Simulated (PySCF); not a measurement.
## Spin-rotation constants: `C(C(C=C)=C)CCC`, C8H14

Geometry (Å), atoms numbered from 1 in this order:
```xyz
22

C     2.3155    1.3681    1.0565
C     2.4125    0.7757   -0.1283
C     1.6077   -0.3374   -0.6141
C     1.8402   -0.8440   -1.8251
C     0.4994   -0.8776    0.2463
C    -0.7472    0.0094    0.1598
C    -1.8903   -0.5307    1.0146
C    -3.1295    0.3504    0.9181
H     1.6013    1.0704    1.8049
H     2.9620    2.1868    1.3247
H     3.1607    1.1267   -0.8291
H     2.6129   -0.4548   -2.4669
H     1.2667   -1.6670   -2.2169
H     0.2393   -1.8839   -0.0880
H     0.8288   -0.9454    1.2845
H    -0.4991    1.0227    0.4815
H    -1.0688    0.0660   -0.8828
H    -1.5667   -0.5897    2.0567
H    -2.1382   -1.5436    0.6886
H    -2.9087    1.3578    1.2649
H    -3.4727    0.4117   -0.1125
H    -3.9365   -0.0525    1.5258
```

Computed, not measured: GIAO PBE/pcSseg-1 magnetisability, rotational g tensor and spin-rotation constants, non-relativistic, gas phase (PySCF 2.14.0). Geometry: GFN2-xTB.

Problem. Give the nuclear spin-rotation constants along the inertial axes (H = +C I·J) beside the isotropic shieldings.

Solution. Rotational constants 3.3557, 1.0075, 0.8467 GHz. A star marks the isotopologue with that one atom substituted, in its own axes.
| atom | isotope | Caa (kHz) | Cbb (kHz) | Ccc (kHz) | mean (kHz) | σ (ppm) |
| --- | --- | --- | --- | --- | --- | --- |
| H9 | 1H | 0.106 | -0.090 | -0.056 | -0.013 | 26.2 |
| H10 | 1H | -0.159 | 0.024 | -0.085 | -0.073 | 26.3 |
| H11 | 1H | 0.186 | -0.096 | -0.052 | 0.013 | 25.1 |
| H12 | 1H | 0.144 | -0.098 | -0.061 | -0.005 | 26.4 |
| H13 | 1H | -0.229 | 0.052 | -0.091 | -0.089 | 26.3 |
| H14 | 1H | -0.324 | 0.005 | -0.074 | -0.131 | 29.5 |
| H15 | 1H | -0.344 | -0.048 | -0.018 | -0.137 | 29.1 |
| H16 | 1H | -0.332 | 0.003 | -0.073 | -0.134 | 29.8 |
| H17 | 1H | -0.357 | -0.054 | -0.029 | -0.147 | 30.5 |
| H18 | 1H | -0.358 | -0.048 | -0.030 | -0.145 | 30.2 |
| H19 | 1H | -0.339 | -0.001 | -0.075 | -0.138 | 30.2 |
| H20 | 1H | -0.357 | -0.003 | -0.076 | -0.145 | 30.7 |
| H21 | 1H | -0.370 | -0.052 | -0.032 | -0.151 | 30.7 |
| H22 | 1H | -0.008 | -0.111 | -0.068 | -0.062 | 30.4 |
| C1 | 13C* | 1.165 | 0.347 | 0.168 | 0.560 | 65.4 |
| C2 | 13C* | 1.419 | 0.363 | 0.205 | 0.662 | 37.3 |
| C3 | 13C* | 1.399 | 0.441 | 0.188 | 0.676 | 26.7 |
| C4 | 13C* | 1.194 | 0.345 | 0.184 | 0.574 | 60.2 |
| C5 | 13C* | 0.554 | 0.201 | 0.155 | 0.303 | 142.5 |
| C6 | 13C* | 0.563 | 0.209 | 0.154 | 0.308 | 140.8 |
| C7 | 13C* | 0.539 | 0.175 | 0.143 | 0.286 | 151.6 |
| C8 | 13C* | 0.467 | 0.157 | 0.123 | 0.249 | 164.9 |

For the geometry as given, no vibrational averaging.

Problem. How do the rotational constants and the g tensor change when H9, H10, H11, H12, H13, H14, H15, H16, H17, H18, H19, H20, H21, H22 are replaced by deuterium?

Solution. Constants 2.6194, 0.8459, 0.7114 GHz; g -0.0151, -0.0081, -0.0010, against -0.0193, -0.0097, -0.0012 before.

Timing: the PySCF run behind this (22 atoms in its input) took 96 s of wall time on one thread of Arm Neoverse N1, with a peak memory of 0.72 GiB. The host was shared with other jobs.
